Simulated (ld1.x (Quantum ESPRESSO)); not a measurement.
**Am: PAW pseudisation with PBEsol, scalar-relativistic reference atom.**

```
Element                 : americium
Generator               : ld1.x (Quantum ESPRESSO) 7.5
Type                    : PAW
Functional              : PBEsol
Relativity              : scalar-relativistic
Frozen core             : [Xe] 4f14 5d10
Valence charge          : 17
Reference configuration : 5f7 6s2 6p6 6d0 7s1.5 7p0.5
Partial waves           : 6s (bound): rcut 2.15, rcutus 2.50 bohr; 7s (bound): rcut 2.15, rcutus 2.50 bohr; 6p (bound): rcut 2.55, rcutus 3.20 bohr; 7p (bound): rcut 2.55, rcutus 3.20 bohr; 6d (bound, empty): rcut 3.55, rcutus 4.15 bohr; 6d channel at 0.2 Ry: rcut 3.55, rcutus 4.15 bohr; 5f (bound): rcut 1.35, rcutus 1.45 bohr; 5f channel at 0.55 Ry: rcut 1.35, rcutus 1.45 bohr
Local potential         : all-electron potential smoothed inside 1.25 bohr (lloc = -2)
Core correction         : a·sin(br)/r model core, default radius (core density twice the valence density)
Augmentation charge     : PSQ, inside the norm-conserving radii
```

All-electron outer shells of the reference configuration (PBEsol, scalar-relativistic, ld1.x):

```
shell  level (eV)  outermost node (bohr)  outermost maximum (bohr)
   5p     -233.50                   0.39                      0.67
   5d     -111.93                   0.41                      0.75
   6s      -51.74                   0.73                      1.26
   6p      -23.74                   0.83                      1.52
   7s       -4.43                   1.66                      3.39
   5f       -3.38                   0.41                      0.96
   6d       -1.81                   1.01                      2.42
   7p       -1.32                   2.14                      5.06
```

Problem. What does a ghost test show?

Solution. Ghost state, extra bound levels that the all-electron valence spectrum of the same l lacks: s at -51.9 eV (p not tested). A true bound ghost makes a file unfit for plane-wave use.

Problem. Is the overlap operator S = 1 + Σ q|β⟩⟨β| positive definite (Bessel basis up to 400 Ry)?

Solution. No: its lowest eigenvalue is -0.556, in the p channel, so the generalised eigenproblem breaks down once the basis is large enough.

Its largest configuration-test error is +0.9 meV (5f7 6s2 6p6 6d0 7s2 7p0). Test run stopped at test 2 of 7 (negative rho).

Its overlap operator is not positive definite in a basis up to 400 Ry (lowest eigenvalue p -0.56), so the file is unfit for use: the generalised eigenproblem breaks down once the basis is large enough, and its test numbers describe a broken file.

The calculation behind this needed 3 s of wall time on one thread (processor not recorded).
